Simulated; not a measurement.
Reactions of `C=CC(C=C)=CC`.

Isolated molecules relaxed with PBE0-D4/def2-TZVP; ΔE leaves out vibrations. CBS: MP2 limit from def2 TZ/QZ plus the TZ coupled-cluster correction, frozen cores. This one scheme is used for every species, atoms too. Double bonds are as drawn, so ΔE can hold a change between cis and trans. No spin–orbit coupling; open shells (•) take unrestricted orbitals. Spin–orbit coupling would lower the free atoms: a little for C. For Br, Ga outer-core shells are correlated without core-valence functions, so the limit isn't a true one: a few kJ/mol of doubt a bond, and 10 to 20 or more in all where bonds break to atoms. Scalar relativity is left out up to krypton. Each species was taken in one conformer, which may not be the lowest.

```
                                                      reaction  CCSD/CBS(def2) (kJ/mol)
                                 `C=CC(C=C)=CC` → 7 C• + 10 H•                     7206
`C=CC(C=C)=CC` + `[NH2][GaH2]` → `C=C[NH][GaH2]` + `C=C/C=C/C`                        7
                     `C=CC(C=C)=CC` + H₂ → `C=C/C=C/C` + `C=C`                      -53
                  `C=CC(C=C)=CC` + HCl → `C=CCl` + `C=C/C=C/C`                       28
     `C=CC(C=C)=CC` + `C[SiH2]N` → `C=CN[SiH2]C` + `C=C/C=C/C`                        9
                  `C=CC(C=C)=CC` + HBr → `C=CBr` + `C=C/C=C/C`                       23
```

Task: Give the CCSD(T)/CBS values in the same order. (Estimate.)

Result: The calculation gave: 7320, 9, -45, 31, 12, 26 kJ/mol.

Largest T1 diagnostic: 0.014, for `C=C[NH][GaH2]`.

Wall-clock times of runs on species here (2 to 17 atoms): PBE0-D4/def2-TZVP relaxation (12 runs), 0.15 to 67 s each on 2 to 4 threads, plus one NVIDIA H100 GPU for 2 of the runs; PBE0-D4/def2-TZVP vibrational analysis (10 runs), 0.15 s to 2.5 min each on 2 to 4 threads. They ran on various AMD EPYC, Arm Neoverse and Intel Xeon processors (where recorded). Some hosts and some GPUs were shared, so the times are rough. The program was a development build.
